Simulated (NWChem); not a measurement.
InH$_{5}$O$_{2}$; SMILES of its parts O.[InH2][OH]

```xyz
8

In     0.0651     0.4967     0.0003
H      0.2768     1.1673    -1.5828
H      0.4241     0.9905     1.6204
O     -1.4149    -1.0240     0.0688
H     -1.9483    -1.0699    -0.7469
O      1.0066    -1.6794    -0.0767
H     -0.0184    -1.8267    -0.0347
H      1.3400    -1.9708     0.7940
```
Atoms are numbered in this order, from 1.

Structure relaxed at the PBE-D3(BJ)/def2-SVP level. def2 effective core potentials on In; no spin-orbit coupling.

Task: List the 6 lowest vertical singlet excitations from BHandHLYP/def2-SVP with def2 effective core potentials on In, TDA (NWChem).

Result: 
| state | energy (eV) | oscillator strength | leading excitation (squared amplitude) |
|---|---|---|---|
| S1 | 6.48 | 0.009 | HOMO → LUMO (0.92) |
| S2 | 6.98 | 0.009 | HOMO−1 → LUMO (0.31) |
| S3 | 7.24 | 0.045 | HOMO−2 → LUMO (0.68) |
| S4 | 7.58 | 0.046 | HOMO−1 → LUMO (0.41) |
| S5 | 7.77 | 0.077 | HOMO−1 → LUMO+1 (0.57) |
| S6 | 8.27 | 0.108 | HOMO−2 → LUMO+1 (0.74) |
